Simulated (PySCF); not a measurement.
Ranking problems on computed properties.

Each SMILES stands for a single optimised conformer of the isolated species, non-relativistic unless stated; the electronic structure was computed with PySCF and density fitting.

The conformers computed, where there is a choice (atom-mapped SMILES and torsion angles):
- `[CH3:1][CH2:2][C:3]1=[C:4]([CH3:5])[O:6][N:7][CH2:8]1`: C1–C2–C3–C4 -91°
- `[CH3:1][N:2]([CH3:3])[Si@H:4]([NH:5])[F:6]`: C1–N2–Si4–N5 -81°, H–N5–Si4–N2 91°
- `[CH3:1][CH:2]1[CH2:3][C:4]([C:5]([NH2:6])=[O:7])[CH2:8]1`: C3–C4–C5–N6 -178°, H–N6–C5–C4 -17°, H–N6–C5–C4 -171°
- `[CH2:1][C@@H:2]([C:3]#[C:4][CH3:5])[C:6]([CH3:7])=[O:8]`: C1–C2–C6–C7 156°
- `[CH2:1]=[C:2][C:3]([CH3:4])([CH3:5])[NH:6][CH:7]=[O:8]`: C1–C2–C3–C4 -165°, C2–C3–N6–C7 66°, C3–N6–C7–O8 3°
- `[CH3:1][C:2](=[O:3])[C:4]1=[CH:5][CH2:6][CH2:7][CH:8]1`: C1–C2–C4–C5 180°
- `[CH2:1][N:2]([CH3:3])[Si@@H:4]([NH2:5])[F:6]`: C1–N2–Si4–N5 72°, H–N5–Si4–N2 -51°, H–N5–Si4–N2 166°

Question: Rank by isotropic g value, highest first (unrestricted B3LYP/pcH-1, mean-field spin–orbit at GFN2-xTB geometries).
A. `CC1C[C](C(N)=O)C1` [radical]
B. `CCC1=C(C)O[N]C1` [radical]
C. `CN(C)[Si@H]([NH])F` [radical]
D. `CC([C@H](C#CC)[CH2])=O` [radical]

Answer: C (2.00487), B (2.00439), A (2.00351), D (2.00261).

Question: Rank by smallest rotational constant, highest first (GFN2-xTB).
A. `[CH2][C@@H](C#CC)C(C)=O` [radical]
B. `[CH2]N(C)[Si@@H](N)F` [radical]
C. `C=[C]C(C)(C)NC=O` [radical]
D. `CN(C)[Si@H]([NH])F` [radical]
E. `CC(=O)C1=CCC[CH]1` [radical]
F. `[CH2][C@H](C)C#CC(C)=O` [radical]

Answer: D (1.892 GHz), B (1.737 GHz), C (1.500 GHz), E (1.138 GHz), A (1.061 GHz), F (0.807 GHz).

Run times: 8 timed runs behind this (inputs of 14 to 18 atoms) took 42 s to 1.8 min of wall time each (median 78 s), on one thread of various AMD EPYC and Arm Neoverse processors. The hosts were shared with other jobs.
